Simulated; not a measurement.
Consider the hydrogenolysis of a C–F bond: `FCc1ccccc1` + H₂ → `Cc1ccccc1` + H–F.

Isolated molecules relaxed with PBE0-D4/def2-TZVP; ΔE leaves out vibrations. CCSD(T)/CBS adds triple-zeta CCSD(T) − MP2 to the extrapolated MP2 energy (def2 sets, frozen cores). This one scheme is used for every species. DFT in def2-TZVPP. Each species was taken in one conformer, which may not be the lowest.

```
             level  ΔE (kJ/mol)  difference from CCSD(T)/CBS
           BLYP-D4        -93.7                         17.9
         r2SCAN-D4        -97.5                         14.1
            B2PLYP       -104.6                          7.0
               PBE       -100.2                         11.4
            revPBE       -101.5                         10.1
  CCSD(T)/def2-SVP        -95.8                         15.8
CCSD(T)/def2-TZVPP       -108.1                          3.5
     HF/def2-QZVPP       -105.6                          6.0
      HF/CBS(def2)       -105.7                          5.9
     MP2/CBS(def2)       -118.6                         -7.0
       CCSD(T)/CBS       -111.6                            0
```

Largest T1 diagnostic among the species: 0.010.

From PBE to PBE0 (25 % exact exchange), in def2-TZVPP and without D4, ΔE moves by −6.3 kJ/mol. At CCSD(T), def2-SVP lies +15.9 kJ/mol from the extrapolated value and def2-TZVPP +3.5 kJ/mol. In def2-TZVPP, CCSD(T) changes the Hartree–Fock value by −3.1 kJ/mol (the triples alone add +1.9 kJ/mol) and MP2 changes it by −10.0 kJ/mol.

CCSD(T)/CBS has its own doubt, a few kJ/mol and more with outer-core shells, so smaller differences from it don't rank the levels.

Wall-clock times of runs on species here (2 to 15 atoms): CCSD(T)/def2-QZVPP single point (2 runs), 0.15 to 0.75 s each on 2 threads; PBE0-D4/def2-TZVP vibrational analysis (4 runs), 0.15 s to 10 min each on 2 to 4 threads, plus one NVIDIA H100 GPU for one of the runs. They ran on AMD EPYC 7R13 or Arm Neoverse V1 (where recorded). Some hosts and some GPUs were shared, so the times are rough. The program was a development build.
